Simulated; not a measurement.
Values are calculated unless marked as measured or tabulated.
The mean radii <r> (bohr) of the occupied orbitals of an atom or ion are listed with their occupations. Level of theory: Dirac Kohn-Sham, LDA (Slater exchange, Perdew-Wang correlation), spin-unpolarised, spherical densities, finite nucleus; Fermi nuclear charge, rms radius of each element as measured or else 0.836 A^(1/3) + 0.57 fm (a radial shooting solver on a logarithmic mesh with Libxc functionals).

orbital  occ.      <r>
1s1/2       2  0.01481
2s1/2       2  0.06152
2p1/2       2  0.05012
2p3/2       4  0.05967
3s1/2       2   0.1599
3p1/2       2   0.1506
3p3/2       4   0.1679
3d3/2       4   0.1452
3d5/2       6   0.1503
4s1/2       2   0.3492
4p1/2       2   0.3483
4p3/2       4   0.3833
4d3/2       4   0.3821
4d5/2       6   0.3927
4f5/2       6   0.3864
4f7/2       8   0.3916
5s1/2       2   0.7129
5p1/2       2   0.7370
5p3/2       4   0.7963

Name the element and its charge. Open shells, if any, are shared by 2j + 1.

Answer. Z = 87, francium, charge +19: Fr19+ in [Xe] 4f14. The 1s radius gives Z: for a bare nucleus <r> = (2 gamma + 1)/(2Z) with gamma = sqrt(1 - (Z/c)^2), 0.01463 bohr for Z = 87, and screening makes it slightly larger (0.01481 here). The occupations add up to 68, and the charge is Z minus that.

The calculation behind this took 0.18 s (wall time) on one thread (processor not recorded).
